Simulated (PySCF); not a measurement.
Cost against size for one kind of job: PySCF, GIAO PBE0/pcSseg-1 NMR shielding, non-relativistic, gas phase; work: shieldings, ring-centre shieldings, charges and field gradients. Hardware: Arm Neoverse N1, one thread (shared host). Times come from a shared host and carry two figures at best. Peak memory is the resident size of the whole Python process, interpreter and libraries included.

| species (SMILES) | atoms | electrons | basis functions | SCF cycles | wall time | peak memory |
| --- | --- | --- | --- | --- | --- | --- |
| [SiH3]c1ccoc1 | 12 | 52 | 139 | 14 | 25 s | 0.67 GiB |
| CO[C@@]1(F)C[SiH2]1 | 13 | 56 | 144 | 13 | 25 s | 0.75 GiB |
| CC1(C)BC[BH2-][NH2+]1 | 20 | 54 | 184 | 12 | ? | ? |
| CC1=CC[Si]1(C)C | 19 | 62 | 186 | 13 | 53 s | 0.85 GiB |
| FB(F)[SiH2]c1cccs1 | 14 | 82 | 192 | 14 | ? | ? |
| C[O][AlH][NH][C@@H]1C=CC1 | 18 | 68 | 193 | 14 | 59 s | 0.85 GiB |
| C[C]1=C(CF)C[NH][GeH2]1 | 18 | 88 | 210 | 12 | 75 s | 1.0 GiB |
| [SiH3]O/C(Br)=C\[C@@H]1C[SiH2]1 | 17 | 104 | 219 | 12 | 87 s | 0.97 GiB |
| F[SiH2]N[C@@H]1CC[C@@H]1N[SiH3] | 22 | 88 | 232 | 13 | 97 s | 1.1 GiB |

Question: Estimate the withheld figures.

Answer: `CC1(C)BC[BH2-][NH2+]1`: 55 s, 0.88 GiB; `FB(F)[SiH2]c1cccs1`: 53 s, 0.84 GiB.
